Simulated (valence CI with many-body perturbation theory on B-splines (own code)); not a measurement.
## Which ion has this spectrum?

A relativistic CI+MBPT calculation for an atom or ion with 83 electrons gives these levels (eV):

```tsv
J	Parity	E	g
5/2	odd	0.000	0.74
7/2	even	6.764	0.60
7/2	odd	7.400	0.97
5/2	odd	8.061	0.92
3/2	odd	8.476	0.85
9/2	even	8.517	0.94
1/2	odd	9.360	-0.11
3/2	even	9.966	0.58
9/2	odd	10.137	1.01
15/2	odd	10.179	0.99
5/2	even	10.606	1.15
11/2	odd	10.896	1.01
13/2	odd	11.303	1.00
7/2	odd	11.648	1.09
```

The energies are calculated, and their last digits are not significant.

(1) Which is it?
A. Rg28+
B. Ts34+
C. Fl31+
D. Cn29+

## Answers

(1) C. Fl31+, ground level (5f5/2^5) J=5/2.

The run behind this took 26 min of wall time on one thread of Intel Xeon at 2.3 GHz. The host was shared with other jobs, which can slow a run.
